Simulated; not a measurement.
All-electron atom: Ts I in [Rn] 5f14 6d10 7s2 7p5 (a chosen configuration; the ground configuration is not known). Calculated with a radial shooting solver on a logarithmic mesh with Libxc functionals: non-relativistic Kohn-Sham, LDA (Slater exchange, Perdew-Wang correlation), spin-unpolarised, spherical densities, point nucleus; relativity is left out, which matters for an element this heavy.

Unscreened Slater integrals over Kohn-Sham orbitals (cm^-1).

F0(7p,7p): 67163
F2(7p,7p): 36527
F0(7p,7s): 72780
G1(7p,7s): 48390
F0(7p,6d): 83147
F2(7p,6d): 25624
G1(7p,6d): 7177.3
G3(7p,6d): 6731.8
F0(7p,6p): 84597
F2(7p,6p): 21303
G0(7p,6p): 3126.3
G2(7p,6p): 4439.0
F0(7s,7s): 80495
F0(7s,6d): 96737
G2(7s,6d): 12849
F0(7s,6p): 99009
G1(7s,6p): 6378.4
F0(6d,6d): 150530
F2(6d,6d): 81597
F4(6d,6d): 55732
F0(6d,6p): 162280
F2(6d,6p): 86469
G1(6d,6p): 106970
G3(6d,6p): 67911
F0(6p,6p): 178120
F2(6p,6p): 98109

Derived for the open shells (J is the average intra-shell exchange parameter used in DFT+U). 7p: J = F2/5 = 7305 cm^-1.

Timing: the run behind this needed 0.11 s (wall time) on one thread (processor not recorded).
